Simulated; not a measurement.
Species: the bohrium ion Bh4+. Configuration: [Hg] 5f14 6p4 6d5 (not the ground configuration). All-electron calculation, scalar-relativistic Kohn-Sham, XLYP, spin-polarised, spherical densities, point nucleus; open shells are filled with parallel spins first (spin-orbit coupling, left out, can overturn this in heavy ions). Program: a radial shooting solver on a logarithmic mesh with Libxc functionals.

Unscreened Slater integrals over Kohn-Sham orbitals (eV). They are taken over the spin-up orbitals. Empty in this configuration: 7s.

F0(6d,6d): 13.949
F2(6d,6d): 7.6037
F4(6d,6d): 5.1568
F0(6d,5f): 17.121
F2(6d,5f): 5.4412
F4(6d,5f): 2.7956
G1(6d,5f): 2.1467
G3(6d,5f): 1.8616
G5(6d,5f): 1.4817
F0(6d,6p): 15.734
F2(6d,6p): 7.9173
G1(6d,6p): 8.9275
G3(6d,6p): 5.6672
F0(6d,6s): 16.560
G2(6d,6s): 4.2765
F0(6d,7s): 11.809
G2(6d,7s): 4.1258
F0(5f,5f): 29.826
F2(5f,5f): 15.096
F4(5f,5f): 10.000
F6(5f,5f): 7.4028
F0(5f,6p): 21.907
F2(5f,6p): 9.1031
G2(5f,6p): 4.8440
G4(5f,6p): 3.7727
F0(5f,6s): 25.644
G3(5f,6s): 7.2109
F0(5f,7s): 13.435
G3(5f,7s): 0.77516
F0(6p,6p): 18.869
F2(6p,6p): 10.400
F0(6p,6s): 20.658
G1(6p,6s): 12.336
F0(6p,7s): 12.659
G1(6p,7s): 1.6452
F0(6s,6s): 23.422
F0(6s,7s): 13.077
G0(6s,7s): 0.66177
F0(7s,7s): 10.666

Derived for the open shells (J is the average intra-shell exchange parameter used in DFT+U). 6p: J = F2/5 = 2.080 eV. 6d: Racah B = F2/49 - 5 F4/441 = 0.09671 eV, C = 35 F4/441 = 0.4093 eV, C/B = 4.23, F4/F2 = 0.678, J = (F2 + F4)/14 = 0.9115 eV.

Time and hardware: the run behind this took 0.58 s of wall time on one thread (processor not recorded).
